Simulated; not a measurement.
Values are calculated unless marked as measured or tabulated.
Task: Code: a radial shooting solver on a logarithmic mesh with Libxc functionals. Model: scalar-relativistic Kohn-Sham, r2SCAN, spin-polarised, spherical densities, finite nucleus; open shells are filled with parallel spins first (spin-orbit coupling, left out, can overturn this in heavy ions); meta-GGA in the generalised Kohn-Sham scheme; Fermi nuclear charge, rms radius of each element as measured or else 0.836 A^(1/3) + 0.57 fm. Each species is in its NIST ground configuration. Rank Hg, Pt, Au, Tl, Po, Hf, Re, At, Os, Ta, Rn, Ir, Pb, Bi, W by Delta-SCF ionisation energy (eV), largest first.

Result: Rn 11.867, Hg 10.370, At 10.008, Au 9.548, Pt 9.510, Bi 8.881, Ir 8.820, Os 8.161, Po 7.886, Re 7.269, Pb 7.183, W 7.155, Ta 7.020, Hf 6.934, Tl 5.206.

Timing: 30 timed runs behind this needed 0.31 to 0.39 s of wall time each (median 0.34 s), on one thread (processor not recorded).
